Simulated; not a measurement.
Input:
A basis named .json is the Basis Set Exchange file of that set.

Input:
```yaml
crystal:
  periodic: [false, false, false]
  atoms:
    - {symbol: F, position_ang: [-1.43609504, 0.77948595, -0.07780557]}
    - {symbol: C, position_ang: [-0.87843329, -0.49985824, 0.23940508]}
    - {symbol: Cl, position_ang: [1.12717558, -0.17693865, 0.00063329]}
    - {symbol: H, position_ang: [-0.96652992, -1.00826693, -0.74694631]}
basis:
  gaussian:
    orbitals: aug-cc-pV_T+d_Z.json
total_charge: -1
magnetization: {spin_polarized: false}
correlation: {method: ccsd_t, electrons: outside_noble_gas}
```

### Question
Which total energy does the run end on?

### Answer
-598.08614 Eh (CCSD(T)/aug-cc-pV(T+d)Z). The basis has 170 functions. The run takes very roughly 30 core-seconds.

It need not be the lowest isomer of its formula. Whether it binds its extra electron was not tested at this geometry.
